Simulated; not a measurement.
A set of 12 reactions (hydrolysis), with CCSD(T)/CBS values in kJ/mol:

```
                                                                                                            reaction      ΔE
                                                             `O[SiH2][Si](O)(F)F` + H₂O → `O[Si](O)(F)F` + `O[SiH3]`  -129.7
                                                                             `B[SiH](F)F` + H₂O → `O[SiH](F)F` + BH₃  -148.6
                                                        `C[Si](O)(F)[AlH][OH]` + H₂O → `C[Si](O)(O)F` + `[OH][AlH2]`  -136.0
                                                                `Cl[SiH2][S][GeH3]` + H₂O → `O[SiH2][S][GeH3]` + HCl     1.7
                                                                               `BN[SiH2]C` + H₂O → `BN[SiH2]O` + CH₄  -106.4
`FC(F)(F)C1=CC(C(F)(F)F)=[O+][Al-]([F])([Cl])[O]1` + H₂O → `[OH][Al-]1([Cl])[O]C(C(F)(F)F)=CC(C(F)(F)F)=[O+]1` + H–F    50.4
                                                             `[CH3][AlH]/[CH]=C/I` + H₂O → `O/C=C\I` + `[CH3][AlH2]`    78.8
                                                `[CH3][Ti]([OH])([OH])[OH]` + H₂O → `[OH][Ti]([OH])([OH])[OH]` + CH₄  -143.5
                                                               `CO[SiH](O)O[SiH3]` + H₂O → `CO[SiH](O)O` + `O[SiH3]`    22.0
                                                                    `[Cl][AlH][GeH3]` + H₂O → `[OH][AlH][Cl]` + GeH₄  -111.7
                                                                               `FB(F)C1CC1` + H₂O → `OC1CC1` + `FBF`   110.9
                                                                         `C/C=N/C(C)=O` + H₂O → `C/C=N/C(=O)O` + CH₄   -26.4
```

Gas-phase electronic energies from the program, PBE0-D4/def2-TZVP geometries. CCSD(T)/CBS adds triple-zeta CCSD(T) − MP2 to the extrapolated MP2 energy (def2 sets, frozen cores). This one scheme is used for every species. Double bonds are as drawn, so ΔE can hold a change between cis and trans. DFT in def2-TZVPP. Elements past krypton have def2 core potentials. For Ge, I, Ti outer-core shells are correlated without core-valence functions, which leaves a few kJ/mol of doubt a bond. Scalar relativity is left out up to krypton. One conformer a species, not always the lowest.

Problem. Give the mean, mean absolute and largest difference (level minus CCSD(T)/CBS, kJ/mol) for: r2SCAN-D4, PBE0-D4, ωB97M-V, B2PLYP, PBE, r2SCAN, PBE0, MP2/def2-TZVPP, SCS-MP2/def2-TZVPP, CCSD(T)/def2-TZVPP, HF/def2-QZVPP, SCS-MP2/def2-QZVPP, HF/CBS(def2), MP2/CBS(def2). (Best estimate.)

Solution. The program gave:
| level | mean | mean absolute | largest |
| --- | --- | --- | --- |
| r2SCAN-D4 | -6.5 | 6.8 | -19.9 |
| PBE0-D4 | 0.6 | 8.1 | 14.5 |
| ωB97M-V | -6.3 | 6.4 | -12.7 |
| B2PLYP | -8.2 | 8.5 | -17.8 |
| PBE | 0.1 | 12.4 | 22.3 |
| r2SCAN | -7.1 | 7.6 | -20.6 |
| PBE0 | -1.4 | 8.3 | -16.1 |
| MP2/def2-TZVPP | -5.2 | 5.8 | -10.8 |
| SCS-MP2/def2-TZVPP | -7.3 | 7.3 | -13.1 |
| CCSD(T)/def2-TZVPP | -4.3 | 4.3 | -8.2 |
| HF/def2-QZVPP | -16.0 | 17.2 | -31.6 |
| SCS-MP2/def2-QZVPP | -4.8 | 5.0 | -11.7 |
| HF/CBS(def2) | -16.0 | 17.2 | -31.7 |
| MP2/CBS(def2) | -0.9 | 4.1 | -7.8 |

The largest T1 diagnostic in the set is 0.024, for `[OH][Ti]([OH])([OH])[OH]` (customary mark 0.02).

CCSD(T)/CBS is a level of theory with its own doubt, and the functionals carry their triple-zeta basis error, so these figures describe this set and don't rank the functionals.

Wall times of runs on species here (2 to 18 atoms): PBE0-D4/def2-TZVPP single point (34 runs), 0.15 to 6.5 s each on 2 to 11 threads, plus one NVIDIA H100 GPU for 4 of the runs; B97M-V/def2-TZVPP single point (29 runs), 0.45 to 14 s each on 2 to 11 threads, plus one NVIDIA H100 GPU for 2 of the runs; wB97M-V/def2-TZVPP single point (34 runs), 0.55 to 18 s each on 2 to 11 threads, plus one NVIDIA H100 GPU for 4 of the runs; CCSD(T)/def2-QZVPP single point (12 runs), 0.75 s to 6.2 min each on 2 threads, plus one NVIDIA H100 GPU for 2 of the runs; PBE0-D4/def2-TZVP relaxation (34 runs), 0.65 s to 2.2 min each on 2 to 11 threads, plus one NVIDIA H100 GPU for 5 of the runs; PBE0-D4/def2-TZVP vibrational analysis (27 runs), 0.8 s to 3.8 min each on 2 to 4 threads, plus one NVIDIA H100 GPU for one of the runs. They ran on various AMD EPYC, Arm Neoverse and Intel Xeon processors (where recorded). Some hosts and some GPUs were shared, and the program was a development build.
